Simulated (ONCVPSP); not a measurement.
How hard is this neptunium (Np) ONCV potential?

neptunium (Np), optimised norm-conserving Vanderbilt (ONCV), made with ONCVPSP 4.0.1 (PBE, fully relativistic). Core [Xe] 4f14 5d10, reference 5f5 6s2 6p6 7s2. Waves: 6s+7s: rc 2.65 bohr, ncon 4, nbas 7, qcut 4.3 1/bohr, 2 projectors; 6p: rc 2.60 bohr, ncon 5, nbas 10, qcut 4.4 1/bohr, 2 projectors, debl 1.1 Ha; d scattering state at 0.18 Ha: rc 2.60 bohr, ncon 4, nbas 8, qcut 4 1/bohr, 3 projectors, debl 3.5 Ha; 5f: rc 1.80 bohr, ncon 3, nbas 8, qcut 10.1 1/bohr, 2 projectors, debl 1.7 Ha. Local part: polynomial inside 1.65 bohr (lpopt 5, dvloc0 0 Ha). Core correction: Teter function, fcfact 1.5, rcfact 1.4.

Open shells are filled in proportion to 2j + 1.

In the d channel the program set the typed energies aside and used 0.050, 3.550, 7.050 Ha (j = l + 1/2; the other j can differ).

For each optimised wave give the share of its norm inside rc, the residual kinetic energy above qcut (Ha) and the cutoffs (Ha) for errors of 10, 1, 0.1 and 0.01 mHa per electron.

| wave | norm inside rc | residual KE | 10 mHa | 1 mHa | 0.1 mHa | 0.01 mHa |
| --- | --- | --- | --- | --- | --- | --- |
| 6s | 0.984 | 8.5e-06 | 2.5 | 5.9 | 7.7 | 9.7 |
| 7s | 0.119 | 3.4e-05 | 2.1 | 6.2 | 8.4 | 14.8 |
| 6p j=3/2 | 0.870 | 8.9e-05 | 3.3 | 6.7 | 9.7 | 44.4 |
| p projector 2 j=3/2 | 0.176 | 2.1e-04 | 3.3 | 7.4 | 12.5 | 37.1 |
| 6p j=1/2 | 0.947 | 2.1e-05 | 4.6 | 5.9 | 7.2 | 24.4 |
| p projector 2 j=1/2 | 0.204 | 1.2e-04 | 4.3 | 5.7 | 10.3 | 41.4 |
| d projector 1 j=5/2 | 0.056 | 2.1e-06 | 2.1 | 3.5 | 4.8 | 5.8 |
| d projector 2 j=5/2 | 0.174 | 3.1e-03 | 6.7 | 9.7 | 39.4 | 46.2 |
| d projector 3 j=5/2 | 0.103 | 2.5e-01 | 12.1 | 16.4 | 33.3 | 48.9 |
| d projector 1 j=3/2 | 0.352 | 4.7e-06 | 3.4 | 4.8 | 6.0 | 7.5 |
| d projector 2 j=3/2 | 0.180 | 1.7e-03 | 6.8 | 8.9 | 37.6 | 45.7 |
| d projector 3 j=3/2 | 0.107 | 3.0e-01 | 11.9 | 14.9 | 32.5 | 49.8 |
| 5f j=7/2 | 0.713 | 9.0e-06 | 30.9 | 37.0 | 42.0 | 49.8 |
| f projector 2 j=7/2 | 0.086 | 3.6e-07 | 29.6 | 36.6 | 41.7 | 46.0 |
| 5f j=5/2 | 0.745 | 1.6e-06 | 31.1 | 37.0 | 41.6 | 45.9 |
| f projector 2 j=5/2 | 0.086 | 3.6e-07 | 29.7 | 36.7 | 41.8 | 46.1 |

The occupied waves need 37 Ha and 42 Ha for 1 and 0.1 mHa. Note: no bound ghost flagged; GHOST(+) flagged for s at 24.0 eV, p3/2 at 94.5 eV, d5/2 at 290.7 eV, d3/2 at 294.6 eV. 4 of 4 tests not solved or not reliable.

Run time: the ONCVPSP run behind this took 6.7 s of wall time on one thread (processor not recorded).
